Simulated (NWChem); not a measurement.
System: Al2Cl4F2; SMILES of its parts [F][Al]([Cl])[Cl].[F][Al]([Cl])[Cl]

Input file for NWChem:

```
start job
memory heap 200 mb stack 900 mb global 1100 mb
geometry units angstroms noautosym nocenter noautoz
  Al     0.000000     1.404960     0.000000
  Al     0.000000    -1.404960     0.000000
  F      0.000000     0.000000     1.168788
  Cl     1.836705     2.372237     0.000000
  Cl    -1.836705     2.372237     0.000000
  F      0.000000     0.000000    -1.168788
  Cl     1.836705    -2.372237     0.000000
  Cl    -1.836705    -2.372237     0.000000
end
basis spherical
  * library pcsseg-1
end
dft
  xc bhlyp
  iterations 150
  semidirect filesize 400000000
end
property
  shielding 3 1 3 4
  efieldgrad
end
task dft property
```

Output (shortened):

```
             Northwest Computational Chemistry Package (NWChem) 7.3.0
             --------------------------------------------------------

                             Geometry "geometry" -> ""
                             -------------------------

 Output coordinates in angstroms (scale by  1.889725989 to convert to a.u.)

  No.       Tag          Charge          X              Y              Z
 ---- ---------------- ---------- -------------- -------------- --------------
    1 Al                  13.0000     0.00000000     1.40496000     0.00000000
    2 Al                  13.0000     0.00000000    -1.40496000     0.00000000
    3 F                    9.0000     0.00000000     0.00000000     1.16878800
    4 Cl                  17.0000     1.83670500     2.37223700     0.00000000
    5 Cl                  17.0000    -1.83670500     2.37223700     0.00000000
    6 F                    9.0000     0.00000000     0.00000000    -1.16878800
    7 Cl                  17.0000     1.83670500    -2.37223700     0.00000000
    8 Cl                  17.0000    -1.83670500    -2.37223700     0.00000000

 Effective nuclear repulsion energy (a.u.)     922.2754712235

                              NWChem Property Module
                              ----------------------

  itol2e modified to match energy
  convergence criterion.

                                 NWChem DFT Module
                                 -----------------

 Summary of "ao basis" -> "ao basis" (spherical)
 ------------------------------------------------------------------------------
       Tag                 Description            Shells   Functions and Types
 ---------------- ------------------------------  ------  ---------------------
 Al                         pcsseg-1                10       24   4s5p1d
 F                          pcsseg-1                 7       17   3s3p1d
 Cl                         pcsseg-1                10       24   4s5p1d

  itol2e modified to match energy
  convergence criterion.

            General Information
            -------------------
          SCF calculation type: DFT
          Wavefunction type:  closed shell.
          No. of atoms     :     8
          No. of electrons :   112
           Alpha electrons :    56
            Beta electrons :    56
          Charge           :     0
          Spin multiplicity:     1
          Use of symmetry is: off; symmetry adaption is: off
          Maximum number of iterations: 150
          AO basis - number of functions:   178
                     number of shells:    74
          Convergence on energy requested:  1.00D-07
          Convergence on density requested:  1.00D-05
          Convergence on gradient requested:  5.00D-04

              XC Information
              --------------
                        BHLYP Method XC Functional
                     Hartree-Fock (Exact) Exchange  0.500
                        Slater Exchange Functional  0.500 local
                    Becke 1988 Exchange Functional  0.500 non-local
              Lee-Yang-Parr Correlation Functional  1.000

             Grid Information
             ----------------
          Grid used for XC integration:  fine
          Radial quadrature: Mura-Knowles
          Angular quadrature: Lebedev.
          Tag              B.-S. Rad. Rad. Pts. Rad. Cut. Ang. Pts.
          ---              ---------- --------- --------- ---------
          Al                  1.25      123          12.0       770
          F                   0.50       70           9.0       590
          Cl                  1.00      123          14.0       770
          Grid pruning is: on
          Number of quadrature shells:   878
          Spatial weights used:  Erf1

      Superposition of Atomic Density Guess
      -------------------------------------

 Sum of atomic energies:       -2520.20748245

      Non-variational initial energy
      ------------------------------

 Total energy =   -2521.754139
 1-e energy   =   -5331.155168
 2-e energy   =    1887.125557
 HOMO         =      -0.458387
 LUMO         =      -0.036682

------------------------------------------------------------
EAF file 0: "./job.aoints.0" size=124256256 bytes
------------------------------------------------------------
               write      read    awrite     aread      wait
               -----      ----    ------     -----      ----
     calls:      237         0         0         0         0
   data(b): 1.24e+08  0.00e+00  0.00e+00  0.00e+00
   time(s): 0.00e+00  0.00e+00  0.00e+00  0.00e+00  0.00e+00
rate(mb/s): 0.00e+00  0.00e+00
------------------------------------------------------------

   convergence    iter        energy       DeltaE   RMS-Dens  Diis-err
 ---------------- ----- ----------------- --------- --------- ---------
 d= 0,ls=0.0,diis     1  -2525.5692770332 -3.45D+03  5.88D-03  1.34D+00
 d= 0,ls=0.0,diis     2  -2525.6248621989 -5.56D-02  2.76D-03  5.57D-01
 d= 0,ls=0.0,diis     3  -2525.6730892742 -4.82D-02  4.32D-04  4.59D-02
 d= 0,ls=0.0,diis     4  -2525.6763095420 -3.22D-03  1.59D-04  1.64D-03
 d= 0,ls=0.0,diis     5  -2525.6764801480 -1.71D-04  2.79D-05  5.89D-05
  Resetting Diis
 d= 0,ls=0.0,diis     6  -2525.6764853279 -5.18D-06  7.71D-06  2.17D-06
 d= 0,ls=0.0,diis     7  -2525.6764855775 -2.50D-07  1.38D-06  5.14D-08
 d= 0,ls=0.0,diis     8  -2525.6764855825 -5.07D-09  4.89D-07  2.20D-08

         Total DFT energy =    -2525.676485582521
      One electron energy =    -5333.882890920650
           Coulomb energy =     2057.483433726032
    Exchange-Corr. energy =     -171.552499611451
 Nuclear repulsion energy =      922.275471223548

 Numeric. integr. density =      112.000000379695

                       DFT Final Molecular Orbital Analysis
                       ------------------------------------

[...]

          -----------------------------------------
          Chemical Shielding Tensors (GIAO, in ppm)
          -----------------------------------------

                                NWChem CPHF Module
                                ------------------

  scftype          =     RHF
  nclosed          =       56
  nopen            =        0
  variables        =     6832
  # of vectors     =        3
  tolerance        = 0.10D-03
  level shift      = 0.00D+00
  max iterations   =       50
  max subspace     =       30

 SCF residual:    3.5650090486266862E-005

Iterative solution of linear equations
  No. of variables     6832
  No. of equations        3
  Maximum subspace       30
        Iterations       50
       Convergence  1.0D-04

   iter   nsub   residual    time
   ----  ------  --------  ---------
     1      3    8.59D-01      75.6
     2      6    5.97D-02      84.7
     3      9    3.47D-03      94.0
     4     12    3.64D-04     103.4
     5     15    5.30D-05     112.8

------------------------------------------------------------
EAF file 0: "./job.aoints.0" size=259522560 bytes
------------------------------------------------------------
               write      read    awrite     aread      wait
               -----      ----    ------     -----      ----
     calls:      495         0         0         0         0
   data(b): 2.60e+08  0.00e+00  0.00e+00  0.00e+00
   time(s): 0.00e+00  0.00e+00  0.00e+00  0.00e+00  0.00e+00
rate(mb/s): 0.00e+00  0.00e+00
------------------------------------------------------------

      Atom:    1  Al
        Diamagnetic
    792.4840     -0.0000     -0.0000
     -0.0000    797.1420     -0.0000
     -0.0000     -0.0000    788.7379

        Paramagnetic
   -195.9402      0.0000      0.0000
      0.0000   -353.2130     -0.0000
      0.0000     -0.0000   -377.1346

        Total Shielding Tensor
    596.5437      0.0000      0.0000
      0.0000    443.9290     -0.0000
      0.0000     -0.0000    411.6034

           isotropic =     484.0254
          anisotropy =     168.7775

          Principal Components and Axis System
                 1           2           3
              596.5437    443.9290    411.6034

      1         1.0000     -0.0000     -0.0000
      2         0.0000      1.0000      0.0000
      3         0.0000     -0.0000      1.0000

      Atom:    2  F
        Diamagnetic
    460.6634     -0.0000     -0.0000
     -0.0000    483.4075     -0.0000
     -0.0000     -0.0000    473.9713

        Paramagnetic
   -150.5340     -0.0000      0.0000
     -0.0000   -126.7767     -0.0000
      0.0000     -0.0000   -118.9534

        Total Shielding Tensor
    310.1294     -0.0000      0.0000
     -0.0000    356.6309     -0.0000
      0.0000     -0.0000    355.0179

           isotropic =     340.5927
          anisotropy =      24.0572

          Principal Components and Axis System
                 1           2           3
              356.6309    355.0179    310.1294

      1        -0.0000      0.0000      1.0000
      2         1.0000      0.0000      0.0000
      3        -0.0000      1.0000     -0.0000

      Atom:    3  Cl
        Diamagnetic
   1151.9406      4.1362     -0.0000
      4.1362   1149.1850     -0.0000
     -0.0000     -0.0000   1144.7511

        Paramagnetic
    -60.1801     46.0248     -0.0000
     46.0248   -194.9518      0.0000
     -0.0000      0.0000   -198.0378

        Total Shielding Tensor
   1091.7605     50.1611     -0.0000
     50.1611    954.2332      0.0000
     -0.0000      0.0000    946.7132

           isotropic =     997.5690
          anisotropy =     165.8144

          Principal Components and Axis System
                 1           2           3
             1108.1119    946.7132    937.8818

      1         0.9508     -0.0000     -0.3099
      2         0.3099      0.0000      0.9508
      3        -0.0000      1.0000     -0.0000
```

Level: BHandHLYP/pcSseg-1, GIAO. Geometry: optimised at PBE0/def2-SVP. NWChem prints the field gradient with the sign opposite to the second derivative of the potential. The output numbers the shielded atoms by their place in the input's list. The printed shielding anisotropy is the first printed principal value minus the mean of the other two.
